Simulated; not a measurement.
The gradient vanishes at this geometry of [Li(OH)]+.

```xyz
3

Li    -0.9850    -0.8930    -0.8224
O      0.1404     0.2833     0.1310
H      0.8446     0.6097     0.6914
```
Charge +1, spin multiplicity 2.

Question: Minimum or saddle, according to Hartree-Fock/def2-TZVP, unrestricted?

Answer: Minimum. Vibrational wavenumbers (cm⁻¹): 168, 484, 3973. At this point <S²> = 0.76.
